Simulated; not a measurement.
The numbers below are computed, except where a source is named.
Isoelectronic series with 54 electrons, each ion in its NIST ground configuration. Code: a radial shooting solver on a logarithmic mesh with Libxc functionals. Model: Dirac Kohn-Sham, PBEsol, spin-unpolarised, spherical densities, finite nucleus; open shells fill j = l - 1/2 first; Fermi nuclear charge, rms radius of each element as measured or else 0.836 A^(1/3) + 0.57 fm. Total energies (hartree) and mean radii <r> (bohr) (* marks an orbital that is empty in some or all of the ions):

ion            configuration  E (hartree)  5p3/2*  5p1/2*  5s1/2*   4d5/2
Xe                      [Xe]  -7446.95683   2.349   2.229   1.861  0.8821
Pr5+                    [Xe]   -9233.7131   1.563   1.505   1.388  0.7131
Gd10+  [Kr] 4d10 4f5 5s2 5p1  -11247.5843   1.306   1.255   1.183  0.6272
Tm15+          [Kr] 4d10 4f8  -13500.3951   1.104   1.058   1.012  0.5531
W20+           [Kr] 4d10 4f8  -16001.7718  0.9408  0.8974  0.8685  0.4866
Au25+          [Kr] 4d10 4f8  -18761.2977  0.8215  0.7792  0.7602  0.4342
Po30+          [Kr] 4d10 4f8  -21793.5755  0.7300  0.6878  0.6751  0.3921
Ac35+          [Kr] 4d10 4f8  -25116.8228  0.6571  0.6145  0.6060  0.3574
Pu40+          [Kr] 4d10 4f8  -28752.8329  0.5976  0.5539  0.5484  0.3283
Es45+          [Kr] 4d10 4f8  -32731.9059  0.5479  0.5027  0.4993  0.3036

Cost: 10 timed runs behind this took 0.08 to 0.12 s of wall time each (median 0.09 s), on one thread (processor not recorded).
